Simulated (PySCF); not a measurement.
C₃H₁₀AlN, SMILES C[N](CC)[AlH2].

Coordinates come from a B3LYP-D3(BJ)/def2-SVP optimisation. One conformer was computed; it need not be the lowest.

Two levels are set side by side: PBE/def2-TZVP (PySCF) and ωB97X/def2-TZVP (PySCF). Same geometry, gas phase. Differences are taken from unrounded values.

```csv
quantity,PBE
orbital gap (eV),3.75
highest occupied level (eV),-5.26
lowest empty level (eV),-1.51
dipole moment (D),1.20
mean polarisability (bohr³),79.7
```

Q: These are the PBE values. What does ωB97X give? (Estimate from the structure and the level; the computed values follow.)

A: 
| quantity | ωB97X | PBE minus ωB97X |
|---|---|---|
| orbital gap (eV) | 9.84 | -6.09 |
| highest occupied level (eV) | -8.77 | 3.51 |
| lowest empty level (eV) | 1.07 | -2.58 |
| dipole moment (D) | 0.96 | 0.23 |
| mean polarisability (bohr³) | 73.6 | 6.1 |

Without exact exchange PBE keeps part of each electron's self-repulsion, which lifts occupied levels and narrows the gap. PBE's more diffuse valence density responds more strongly to a field. Differences between two approximate levels are no errors against the true value.

Rough cost on one machine, each run with all the roots and properties that it gave: ωB97X against PBE within a factor of 2.
